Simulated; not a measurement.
Fl I, configuration [Rn] 5f13 6d8.5 7s1 7p5.5 (fractional occupations, a model configuration). Calculated with a radial shooting solver on a logarithmic mesh with Libxc functionals: Dirac Kohn-Sham, PBE, spin-unpolarised, spherical densities, finite nucleus; open shells fill j = l - 1/2 first; Fermi nuclear charge, rms radius 6.1 fm (estimated from 0.836 A^(1/3) + 0.57 fm).

Normalised radial functions P(r) = r R(r) (large component), r in bohr:

```
   r/bohr * 5f7/2, o 6d3/2, + 7s1/2 (the largest magnitude, 1.28, reaches the edge; | marks zero, & curves that meet)
 0.001583                             & +
 0.002559                             & +
 0.004135                             & +
 0.006683                             &+
   0.0108                             &
  0.01745                           + *o
  0.02821                           + *  o
  0.04558                             + *  o
  0.07426                             |   +o*
     0.12                            &|             *
   0.1939                     o   +   |               *
   0.3134                          *  |  o  +
   0.5065  *                         +|         o
   0.8186      *           o  +       |
    1.323        o             *      |           +
    2.138                    o       *|               +
    3.455                           o *    +
    5.583                             &
    9.023                             &
```

5f7/2: eigenvalue -112.75 eV, 1 radial node at r = 0.295 bohr, <r> = 0.674 bohr, 90 % of the charge inside 1.01 bohr. 6d3/2: eigenvalue -30.400 eV, 3 radial nodes at r = 0.112, 0.286, 0.662 bohr, <r> = 1.39 bohr, 90 % of the charge inside 2.03 bohr. 7s1/2: eigenvalue -21.551 eV, 6 radial nodes at r = 0.00968, 0.0431, 0.113, 0.243, 0.490, 1.03 bohr, <r> = 2.01 bohr, 90 % of the charge inside 2.88 bohr.

Timing: the run behind this took 0.28 s of wall time on one thread (processor not recorded).
